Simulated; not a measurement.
## A relaxation, step by step

C2H9AlO, singlet, PBE0-D4/def2-TZVP. Settings:

```yaml
hamiltonian: {xc: pbe0, dispersion: d4}
relax: {f_tol: 0.005, max_steps: 200}
```

Start, a step off a saddle point along its unstable mode:

```xyz
13
angstrom
Al 0.2498 -0.4458 0.1125
C 0.5356 1.4697 -0.4200
C -1.5341 -1.1309 -0.2441
O 1.5945 -1.4775 0.0818
H 0.3153 0.8354 1.2994
H 0.2220 0.3723 1.8177
H -0.4017 2.0052 -0.5676
H 0.9736 1.2138 -1.3740
H 1.2462 2.1849 0.0476
H -1.7449 -2.1227 0.1589
H -2.3167 -0.4483 0.0943
H -1.6289 -1.2025 -1.3362
H 2.4889 -1.2536 0.3299
```

```
               step  energy less the last (meV)  largest force component (eV/Å)
                  1                       958.2                           3.245
                  2                       400.1                           0.908
                  3                       152.0                           0.975
                  4                        48.2                           0.389
                  5                        11.4                           0.160
                  6                         8.9                           0.178
                  7                         5.0                           0.253
                  8                         4.5                           0.049
                  9                         1.4                           0.051
                 10                         1.3                           0.045
                 11                         0.8                           0.043
12 (rejected trial)                         1.0                           0.144
                 13                         0.6                           0.013
                 14                         0.6                           0.123
                 15                         0.3                           0.035
                 16                         0.2                           0.025
                 17                         0.2                           0.051
                 18                         0.1                           0.023
                 19                         0.1                           0.004
                 20                         0.1                           0.004
                 21                         0.1                           0.009
                 22                         0.0                           0.008
23 (rejected trial)                         0.0                           0.025
                 24                         0.0                           0.004
25 (rejected trial)                         0.0                           0.012
                 26                         0.0                           0.003
```

Step 22, positions (Å) and forces (eV/Å):

| atom | x | y | z | Fx | Fy | Fz |
| --- | --- | --- | --- | --- | --- | --- |
| Al1 | 0.266 | -0.329 | -0.212 | 0.004 | -0.002 | 0.003 |
| C2 | 0.671 | 1.498 | -0.777 | 0.003 | 0.005 | -0.003 |
| C3 | -1.507 | -1.125 | -0.296 | -0.002 | 0.000 | 0.000 |
| O4 | 1.527 | -1.381 | 0.259 | -0.003 | 0.000 | -0.001 |
| H5 | -0.228 | 0.650 | 2.144 | 0.002 | -0.001 | 0.001 |
| H6 | 0.189 | 0.044 | 2.293 | -0.002 | 0.002 | -0.001 |
| H7 | -0.170 | 2.175 | -0.599 | 0.004 | -0.003 | -0.001 |
| H8 | 0.880 | 1.533 | -1.852 | -0.002 | 0.001 | 0.008 |
| H9 | 1.547 | 1.912 | -0.269 | -0.006 | -0.003 | -0.004 |
| H10 | -1.561 | -2.054 | 0.277 | 0.000 | 0.001 | -0.001 |
| H11 | -2.278 | -0.446 | 0.082 | 0.001 | -0.001 | -0.001 |
| H12 | -1.781 | -1.364 | -1.330 | 0.000 | 0.000 | 0.001 |
| H13 | 2.444 | -1.113 | 0.279 | -0.001 | 0.001 | 0.000 |

Last step (26):

```tsv
atom	x (Å)	y (Å)	z (Å)
Al1	0.2679	-0.3302	-0.2107
C2	0.6717	1.4972	-0.7738
C3	-1.5055	-1.1266	-0.2992
O4	1.5278	-1.3832	0.2614
H5	-0.2236	0.6615	2.1395
H6	0.1770	0.0456	2.2923
H7	-0.1603	2.1782	-0.5696
H8	0.8514	1.5387	-1.8540
H9	1.5631	1.9028	-0.2867
H10	-1.5619	-2.0531	0.2777
H11	-2.2783	-0.4464	0.0719
H12	-1.7738	-1.3707	-1.3328
H13	2.4441	-1.1136	0.2840
```

The run took about 90 s on 3 CPU threads of an Intel Xeon (shared host).
